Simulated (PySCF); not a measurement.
## Computed vibrations of Sm(Cp)F2

Sm(Cp)F2 (singlet in the valence; each metal's 4f electrons, 5 of them, lie in its core potential, out of spins and levels). PySCF 2.14.0, RKS PBE0, Sm lcecp-1-SVP with ECP51, C def2-SVP, H def2-SVP, F def2-SVP; non-relativistic Hamiltonian with scalar-relativistic core potentials where named; density fitting; no spin-orbit coupling. Central differences of gradients.

```xyz
13

Sm   -0.0007   -0.0017   -0.4613
C     1.1682    0.3111    2.0047
C     0.0645    1.2025    1.9850
C    -1.1278    0.4307    2.0050
C    -0.7616   -0.9323    1.9967
C     0.6609   -1.0066    1.9937
H     2.2219    0.5925    2.0177
H     0.1220    2.2922    2.0273
H    -2.1465    0.8206    2.0214
H    -1.4495   -1.7791    2.0277
H     1.2565   -1.9209    2.0267
F     1.7403    0.0059   -1.5740
F    -1.7372    0.0043   -1.5810
```

Run from Python with OMP_NUM_THREADS=4. Where DIIS fails, smearing, a level shift and second-order steps follow.
It took 12 min on 4 threads of Intel(R) Xeon(R) Processor @ 2.70GHz, with other jobs on the host.

Question: What are the harmonic wavenumbers and infrared intensities?

Answer: Negative numbers are unstable modes, those under 60 cm⁻¹ near the noise; a finer grid moves soft modes by up to 10 cm⁻¹.
```tsv
cm⁻¹	km/mol	symmetry
21	0.1	
47	41.9	
62	5.2	
120	12.0	
230	0.0	
245	1.1	
261	30.9	
553	131.6	
558	121.2	
628	0.9	
629	1.1	
793	7.7	
795	169.1	
808	5.7	
849	1.3	
850	0.1	
909	0.2	
911	0.6	
1028	27.0	
1035	23.9	
1072	0.5	
1072	0.5	
1164	0.9	
1274	0.0	
1434	0.0	
1436	1.6	
1480	0.2	
1491	0.7	
3230	0.1	
3231	0.1	
3245	0.2	
3254	0.0	
3261	0.0
```

Question: Is this a minimum?

Answer: Yes, within the noise of the softest modes. Ideal gas at 298.15 K and 1 bar: S = 431.7 J/(mol K), Cp = 131.5 J/(mol K), H − H(0 K) = 25.8 kJ/mol (rigid rotor, harmonic modes, spin degeneracy alone, that of the 4f electrons in the core included; the modes under 60 cm⁻¹ make these uncertain).

An lcecp potential fixes the number of 4f electrons, so in runs with it no electron can move into or out of that shell.
